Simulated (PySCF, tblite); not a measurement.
Isomers of C5H10F2OSi, one GFN2-xTB conformer each. Single-point energies are computed at PBE0/pcSseg-1 (PySCF, gas phase, no added dispersion term), electronic only.

```json
{"SMILES": "CCO[Si@H](F)C/C=C/F", "GFN2-xTB relative energy (kJ/mol)": "117.9"}
{"SMILES": "CC(=O)[C@@H](C)C[SiH](F)F", "GFN2-xTB relative energy (kJ/mol)": "0.0"}
{"SMILES": "C/C(=C\\CF)O[SiH2]CF", "GFN2-xTB relative energy (kJ/mol)": "266.0"}
{"SMILES": "O[SiH2]/C(=C/CF)CCF", "GFN2-xTB relative energy (kJ/mol)": "280.7"}
{"SMILES": "C[SiH2]CCC(=O)C(F)F", "GFN2-xTB relative energy (kJ/mol)": "410.8"}
{"SMILES": "CCC([SiH2]OC)=C(F)F", "GFN2-xTB relative energy (kJ/mol)": "262.3"}
```

Conformers: `[CH3:1][CH2:2][O:3][Si@H:4]([F:5])[CH2:6]/[CH:7]=[CH:8]/[F:9]` with C1–C2–O3–Si4 68°, C2–O3–Si4–F5 -63°, O3–Si4–C6–C7 -177°, Si4–C6–C7–C8 112°; `[CH3:1][C:2](=[O:3])[C@@H:4]([CH3:5])[CH2:6][SiH:7]([F:8])[F:9]` with C1–C2–C4–C5 37°, C2–C4–C6–Si7 44°, C4–C6–Si7–F8 142°; `[CH3:1]/[C:2](=[CH:3]\[CH2:4][F:5])[O:6][SiH2:7][CH2:8][F:9]` with C2–C3–C4–F5 -57°, C1–C2–O6–Si7 8°, C2–O6–Si7–C8 180°, O6–Si7–C8–F9 180°; `[OH:1][SiH2:2]/[C:3](=[CH:4]/[CH2:5][F:6])[CH2:7][CH2:8][F:9]` with H–O1–Si2–C3 56°, O1–Si2–C3–C4 -4°, C3–C4–C5–F6 -173°, Si2–C3–C7–C8 85°, C3–C7–C8–F9 65°; `[CH3:1][SiH2:2][CH2:3][CH2:4][C:5](=[O:6])[CH:7]([F:8])[F:9]` with C1–Si2–C3–C4 174°, Si2–C3–C4–C5 -70°, C3–C4–C5–O6 -6°, C4–C5–C7–F8 52°; `[CH3:1][CH2:2][C:3]([SiH2:4][O:5][CH3:6])=[C:7]([F:8])[F:9]` with C1–C2–C3–Si4 -72°, C2–C3–Si4–O5 -11°, C3–Si4–O5–C6 180°.

Question: What does PBE0/pcSseg-1 give for the same structures?

Answer: 
| SMILES | PBE0/pcSseg-1 E (Eh) | PBE0/pcSseg-1 (kJ/mol) | GFN2-xTB (kJ/mol) | point group |
| --- | --- | --- | --- | --- |
| CC(=O)[C@@H](C)C[SiH](F)F | -760.41053 | 0.0 | 0.0 | C1 |
| CCO[Si@H](F)C/C=C/F | -760.34306 | 177.1 | 117.9 | C1 |
| CCC([SiH2]OC)=C(F)F | -760.27183 | 364.2 | 262.3 | C1 |
| C[SiH2]CCC(=O)C(F)F | -760.27107 | 366.2 | 410.8 | C1 |
| O[SiH2]/C(=C/CF)CCF | -760.27062 | 367.3 | 280.7 | C1 |
| C/C(=C\CF)O[SiH2]CF | -760.25544 | 407.2 | 266.0 | C1 |

Both levels put the same isomer lowest; measured from each level's own lowest isomer, the values differ by up to 141.2 kJ/mol (C/C(=C\CF)O[SiH2]CF: 266.0 against 407.2). As drawn, the lowest has a C=O bond and an Si–F bond, which the highest lacks; the highest has an Si–O bond and a C=C bond outside aromatic rings, which the lowest lacks. Neighbours about 10 kJ/mol apart or less (CCC([SiH2]OC)=C(F)F and C[SiH2]CCC(=O)C(F)F; C[SiH2]CCC(=O)C(F)F and O[SiH2]/C(=C/CF)CCF) can change places with a better method, another conformer or zero-point energy.

Question: Which frontier levels, dipoles and rotational constants go with these structures?

Answer: 
```json
{"SMILES": "CC(=O)[C@@H](C)C[SiH](F)F", "HOMO (eV, PBE0/pcSseg-1)": "-8.17", "LUMO (eV)": "-1.15", "dipole (D)": "5.71", "A, B, C (MHz)": "2432, 900.5, 741.1"}
{"SMILES": "CCO[Si@H](F)C/C=C/F", "HOMO (eV, PBE0/pcSseg-1)": "-7.08", "LUMO (eV)": "0.33", "dipole (D)": "3.14", "A, B, C (MHz)": "4206, 491.6, 463.0"}
{"SMILES": "CCC([SiH2]OC)=C(F)F", "HOMO (eV, PBE0/pcSseg-1)": "-7.30", "LUMO (eV)": "0.32", "dipole (D)": "2.42", "A, B, C (MHz)": "2047, 840.7, 635.4"}
{"SMILES": "C[SiH2]CCC(=O)C(F)F", "HOMO (eV, PBE0/pcSseg-1)": "-7.93", "LUMO (eV)": "-1.34", "dipole (D)": "1.28", "A, B, C (MHz)": "3144, 566.7, 561.3"}
{"SMILES": "O[SiH2]/C(=C/CF)CCF", "HOMO (eV, PBE0/pcSseg-1)": "-7.56", "LUMO (eV)": "-0.39", "dipole (D)": "2.35", "A, B, C (MHz)": "1283, 941.9, 604.0"}
{"SMILES": "C/C(=C\\CF)O[SiH2]CF", "HOMO (eV, PBE0/pcSseg-1)": "-6.89", "LUMO (eV)": "0.05", "dipole (D)": "1.62", "A, B, C (MHz)": "4479, 456.7, 430.0"}
```

Question: What happens when harmonic zero-point energies from GFN2-xTB frequencies are added?

Answer: 
```csv
SMILES,ZPE (kJ/mol),electronic (kJ/mol),with ZPE (kJ/mol)
CC(=O)[C@@H](C)C[SiH](F)F,377.7,0.0,0.0
CCO[Si@H](F)C/C=C/F,373.6,177.1,173.1
CCC([SiH2]OC)=C(F)F,367.1,364.2,353.6
C[SiH2]CCC(=O)C(F)F,362.8,366.2,351.2
O[SiH2]/C(=C/CF)CCF,365.3,367.3,354.9
C/C(=C\CF)O[SiH2]CF,364.4,407.2,393.9
```

The zero-point energies span 14.9 kJ/mol. The lowest isomer stays, but the order above it changes.

Wall time of the runs with 19 atoms in the input: PBE0/pcSseg-1 NMR shielding in PySCF (6 runs), 31 to 72 s each. They ran on one thread of Arm Neoverse V1 or Arm Neoverse V2. Each time covers all that its run computed. The hosts were shared, so the times are rough.
